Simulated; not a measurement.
All-electron atom: Si0.25+ in [Ne] 3s2 3p(up 1, down 0.75) (fractional occupations, a model configuration). Calculated with a radial shooting solver on a logarithmic mesh with Libxc functionals: non-relativistic Kohn-Sham, PBEsol, spin-polarised, spherical densities, point nucleus.

Unscreened Slater integrals over Kohn-Sham orbitals (cm^-1). They are taken over the spin-up orbitals.

integral    value
F0(3p,3p)   74296
F2(3p,3p)   37118
F0(3p,3s)   81937
G1(3p,3s)   52600
F0(3p,2p)  102250
F2(3p,2p)   14041
G0(3p,2p)  5543.2
G2(3p,2p)  5325.5
F0(3s,3s)   92443
F0(3s,2p)  123530
G1(3s,2p)  8078.1
F0(2p,2p)  375310
F2(2p,2p)  172030

Derived for the open shells (J is the average intra-shell exchange parameter used in DFT+U). 3p: J = F2/5 = 7424 cm^-1.

Run time: the run behind this took 0.1 s of wall time on one thread (processor not recorded).
